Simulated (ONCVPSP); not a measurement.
**Building the ONCV potential for Mo (PBEsol, scalar-relativistic).**

ONCVPSP 4.0.1 input, shortened (lines: element, Z, core and valence counts, functional; n l f; lmax; l rc ep ncon nbas qcut; lloc lpopt rc5 dvloc0; l nproj debl; icmod fcfact rcfact), PBEsol, scalar-relativistic:

```
  Mo 42.00    6    4  -116133      upf
    1    0    2.00
    2    0    2.00
    2    1    6.00
    3    0    2.00
    3    1    6.00
    3    2   10.00
    4    0    2.00
    4    1    6.00
    4    2    5.00
    5    0    0.50
    2
    0    2.15    0.00    3    8    7.40
    1    1.85    0.00    4    7    8.20
    2    1.85    0.00    4    8    9.80
    2    5    1.85    0.00
    0    2    2.30
    1    2    3.50
    2    0    1.90
    0    0.00    0.00
```

All-electron outer shells of the reference configuration (PBEsol, scalar-relativistic, ld1.x):

```csv
shell,level (eV),outermost node (bohr),outermost maximum (bohr)
3d,-224.16,–,0.32
4s,-67.52,0.51,0.99
4p,-41.69,0.52,1.08
4d,-6.96,0.53,1.38
5s,-6.88,1.34,2.86
```

Calculated quality:

```
Cutoffs needed           : 22 Ha and 28 Ha (the cutoffs (Ha) at which the residual kinetic energy of the hardest occupied pseudo-wave falls to 1 and 0.1 mHa per electron)
Ghost test               : no bound ghost flagged; no localised positive-energy state flagged
Largest excitation error : -1.0 meV (all-electron minus pseudo) for 4s2 4p6 4d5 5s0, out of 4 test configurations
```

Generation and tests took about 6 s on one core of a shared server CPU.
